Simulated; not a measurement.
A geometry optimisation was started from the structure below. TaF5 (intended: SMILES [F][Ta]([F])([F])([F])[F]), every atom displaced at random, sigma 0.20 A.

```xyz
6

Ta     0.1482     0.2131    -0.2546
F      1.1792    -0.6612     1.1047
F     -1.1477     0.4112    -1.1173
F      0.1663     1.6084     0.8666
F      0.9287    -0.6104    -1.2104
F     -1.2747    -0.9611     0.6111
```
Charge 0, spin multiplicity 1.

Task: Does this structure survive relaxation with PBE0/def2-TZVP with def2 ECPs, restricted as run, and what comes out?

Result: After 5 energy evaluations the energy has fallen by 195.9 kcal/mol and the intended bonds are there. The end point (D3h): minimum.

Final geometry:
Bond lengths (Å): Ta1–F2 1.876, Ta1–F3 1.876, Ta1–F4 1.846, Ta1–F5 1.846, Ta1–F6 1.846; angles (°): F2–Ta1–F3 180.0, F2–Ta1–F4 90.0, F2–Ta1–F5 90.0, F2–Ta1–F6 90.0, F3–Ta1–F4 90.0, F3–Ta1–F5 90.0, F3–Ta1–F6 90.0, F4–Ta1–F5 120.0, F4–Ta1–F6 120.0, F5–Ta1–F6 120.0.

Spin–orbit coupling is left out, which matters for heavy atoms. Bonds are judged by distance (1.2 times the sum of covalent radii, 1.32 for bridging hydrogen, 1.5 where pieces are held stiffly; atoms across a flat four-ring of two O, N, S or halogen bridges, and doubly bridged s-block atoms, are not joined).
